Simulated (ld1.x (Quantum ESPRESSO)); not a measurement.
## Pseudopotential generation for Dy: ultrasoft, PBEsol, scalar-relativistic.

The input file (ld1.x (Quantum ESPRESSO) 7.5):

```
&input
   title='Dy', zed=66., rel=1, dft='PBESOL', iswitch=3,
   config='[Xe] 4f9 5d1 6s2 6p0',
   nld=4, rlderiv=3.60, eminld=-6.0, emaxld=5.0, deld=0.02
 /
 &inputp
   pseudotype=3, tm=.true., lloc=-1, rcloc=2.50,
   nlcc=.false.,
   which_augfun='PSQ', rmatch_augfun_nc=.true.,
   file_pseudopw='Dy.UPF', file_wfcaegen='ae.wfc', file_wfcncgen='nc.wfc', file_beta='beta', file_chi='chi', file_wfcusgen='us.wfc'
 /
8
5S  1  0   2.00   0.00  1.90  2.00  0.0
6S  2  0   2.00   0.00  1.90  2.00  0.0
5P  2  1   6.00   0.00  2.00  2.35  0.0
6P  3  1   0.00   0.00  2.00  2.35  0.0
5D  3  2   1.00   0.00  2.55  3.30  0.0
5D  3  2   0.00   1.25  2.55  3.30  0.0
4F  4  3   9.00   0.00  1.20  1.45  0.0
4F  4  3   0.00  -0.15  1.20  1.45  0.0
 &test
   configts(1)='4f9 5s2 5p6 5d1 6s2 6p0'
 /
```

Command:

```bash
ld1.x < Dy.in > Dy.out
```

The program printed (shortened: banner, matrices, multipoles, cross overlaps and the repeated all-electron block are left out):

```
[... start of the log left out ...]
     s(3S/3S) =  1.000000  <r> =   0.2346  <r2> =    0.0629  r(max) =   0.2145
     s(3P/3P) =  1.000000  <r> =   0.2335  <r2> =    0.0632  r(max) =   0.2118
     s(4S/4S) =  1.000000  <r> =   0.5295  <r2> =    0.3165  r(max) =   0.4955
     s(4P/4P) =  1.000000  <r> =   0.5609  <r2> =    0.3579  r(max) =   0.5145
     s(3D/3D) =  1.000000  <r> =   0.2122  <r2> =    0.0529  r(max) =   0.1734
     s(5S/5S) =  1.000000  <r> =   1.2818  <r2> =    1.8494  r(max) =   1.1449
     s(5P/5P) =  1.000000  <r> =   1.5086  <r2> =    2.5901  r(max) =   1.2974
     s(4D/4D) =  1.000000  <r> =   0.6077  <r2> =    0.4286  r(max) =   0.5341
     s(4F/4F) =  1.000000  <r> =   0.8176  <r2> =    0.8842  r(max) =   0.5341
     s(5D/5D) =  1.000000  <r> =   2.8408  <r2> =   10.0899  r(max) =   1.9114
     s(6S/6S) =  1.000000  <r> =   3.8692  <r2> =   17.0253  r(max) =   3.2718
     s(6P/6P) =  1.000000  <r> =   5.5003  <r2> =   35.0560  r(max) =   4.4720

     ------------------------ End of All-electron run ------------------------

     --------------------- Generating US pseudopotential ---------------------

      Generating local potential from pseudized AE potential:
      Matching radius rcloc =   2.5000

      Local pseudo, rcloc= 2.485 Estimated cut-off energy=     4.04 Ry
      Wfc-us  5S rcutus= 1.984  Estimated cut-off energy=    13.87 Ry
      Wfc-us  6S rcutus= 1.984  Estimated cut-off energy=    27.65 Ry
      Wfc-us  5P rcutus= 2.364  Estimated cut-off energy=    15.25 Ry
      Wfc-us  6P rcutus= 2.364  Estimated cut-off energy=    28.09 Ry
      Wfc-us  5D rcutus= 3.272  Estimated cut-off energy=    10.75 Ry
      Wfc-us  5D rcutus= 3.272  Estimated cut-off energy=     9.29 Ry
      Wfc-us  4F rcutus= 1.434  Estimated cut-off energy=    77.85 Ry
      Wfc-us  4F rcutus= 1.434  Estimated cut-off energy=    91.14 Ry

 %%%%%%%%%%%%%%%%%%%%%%%%%%%%%%%%%%%%%%%%%%%%%%%%%%%%%%%%%%%%%%%%%%%%%%%%%%%%%%
     Error in routine find_q (1):
     problem finding q
 %%%%%%%%%%%%%%%%%%%%%%%%%%%%%%%%%%%%%%%%%%%%%%%%%%%%%%%%%%%%%%%%%%%%%%%%%%%%%%

     stopping ...
```

The run stopped because no Bessel wave vectors were found that match the logarithmic derivative at the chosen radius.

The run took about 0.2 s on one core of a shared server CPU.
